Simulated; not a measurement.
The numbers below are computed, except where a source is named.
How relativity changes the ionisation of the plutonium ion Pu63+ ([Ar] 3d10 4s2 4p1) to Pu64+ ([Ar] 3d10 4s2). Spin-unpolarised spherical Kohn-Sham, PBE, point nucleus unless stated (finite: rms radius 5.8948 fm), a radial shooting solver on a logarithmic mesh with Libxc functionals. A level marked "c x" has the speed of light scaled by that factor and shares open shells by 2j + 1; other Dirac levels either fill j = l - 1/2 first or share by 2j + 1.

level	E(Pu63+) (hartree)	E(Pu64+) (hartree)	IE (eV)	HOMO	<r> HOMO (bohr)
non-rel.	-23617.8173	-23465.9247	4133.2	4p	0.3046
scalar-rel.	-26130.4601	-25971.4856	4325.9	4p	0.2895
scalar-rel., finite nucleus	-26108.5221	-25949.5417	4326.1	4p	0.2895
Dirac, 2j+1 shares	-26246.0086	-26085.9212	4356.2	4p3/2	0.2954
Dirac, low j first	-26254.9387	-26085.9212	4599.2	4p1/2	0.2709
Dirac, 2j+1 shares, finite nucleus	-26223.6242	-26063.5364	4356.2	4p3/2	0.2954
Dirac, c x 2	-24148.0258	-23994.3418	4182.0	4p3/2	0.3023
Dirac, c x 10	-23637.8977	-23485.9359	4135.1	4p3/2	0.3046

NIST Atomic Spectra Database: 4585 eV (theoretical). The relativistic part of the total energy of Pu63+ is -2606 hartree (Dirac, 2j+1 shares, finite nucleus), 11 % of the non-relativistic value. Spin polarisation and multiplet splitting of open shells are left out at every level.

Beside tabulated values, note that relativity, absent from the non-relativistic runs, is large for the heavy elements, and spin-unpolarised runs miss the spin-polarisation part of the exchange energy of open shells, and scalar-relativistic runs lack spin-orbit coupling.

Run times: 16 timed runs behind this took 0.08 to 0.15 s of wall time each (median 0.11 s), on one thread of Arm Neoverse N1. The hosts were shared with other jobs.
